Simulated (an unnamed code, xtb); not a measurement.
**Ranking isomers of C8H7+**

4 gas-phase structures of C8H7+, from a drawn sample of its isomers (lower ones may exist). Each was relaxed with GFN2-xTB:

A. `C=CC#Cc1c[c+]1C`, a singlet
B. `C#C[C@H]1C=CC=C[CH+]1`, a singlet
C. `C#CC1=C[CH+]CC=C1`, a singlet
D. `C#CC1=CC=C[CH+]C1`, a singlet

**Question.** Make a reasoned guess at their ranking by r2SCAN-D4/def2-SVP single-point energy.

**Answer.** Calculated order at r2SCAN-D4/def2-SVP: C (0.0), D (0.7), B (19.1), A (35.5) kcal/mol. Less than 1 kcal/mol parts C and D, so the order within that pair means little.

Energies above the lowest of each column, in kcal/mol; the last columns are at PBE-D3(BJ)/def2-SVP geometries and were run for some of them only (a dash: not run or not comparable):

| structure | GFN2-xTB | HF/STO-3G | r2SCAN-D4/def2-SVP | PBE-D3(BJ)/def2-SVP | CCSD(T)/def2-SVP + ΔMP2/def2-TZVPP |
| --- | --- | --- | --- | --- | --- |
| C | 0.0 | 0.0 | 0.0 | 0.0 | 0.0 |
| D | 0.4 | 1.6 | 0.7 | 0.6 | 0.9 |
| B | 14.7 | 18.1 | 19.1 | 18.0 | 13.8 |
| A | 42.3 | 43.7 | 35.5 | – | – |

Every level run on C puts it lowest or level with the lowest. Frequencies (GFN2-xTB) were run for B, C, D alone. ΔMP2 is the change of the MP2 energy from the smaller to the larger basis.

Over these structures GFN2-xTB departs from r2SCAN-D4/def2-SVP by 3.1 kcal/mol on average once a common shift is removed. The r2SCAN-D4/def2-SVP energy: about 1.9 s on a shared host. (unnamed code, xtb 6.7.1.)

Hardware for the timed run behind this: 4 threads of Arm Neoverse V1. The machine was shared with other jobs. The unnamed code was a development build.
